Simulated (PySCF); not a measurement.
# Ionisation energy of Bh⁹⁶⁺ by level of theory

Bh⁹⁶⁺ [Ne] 3s1 (2S) → Bh⁹⁷⁺ [Ne] (1S), as a difference of total energies. All numbers are calculated (PySCF 2.14, scalar relativity by spin-free X2C-1e, in an even-tempered Gaussian basis (16 s from 41 bohr⁻², ratio 2.5; 13 p from 54 bohr⁻², ratio 2.5; 4 d from 190 bohr⁻², ratio 2.7; 4 f from 290 bohr⁻², ratio 2.7)). Correlated levels: outer shells: 1s2 frozen; virtual orbitals above 40 to 60 times the deepest correlated orbital energy dropped. The calculations carry no spin-orbit coupling.

```
                method  ionisation energy (eV)
                   UHF                 18011.4
                   LDA                 18015.9
                   PBE                 18028.8
                  PBE0                 18024.6
                r2SCAN                 18011.5
                   M06                 18017.9
                B2PLYP                 18020.2
    MP2 (outer shells)                 18012.5
SCS-MP2 (outer shells)                 18012.3
```

Breit and QED terms and the two-electron picture change are absent.

For comparison: 18000 ± 400 eV (theoretical estimate listed by NIST; NIST Atomic Spectra Database, ionization energies).
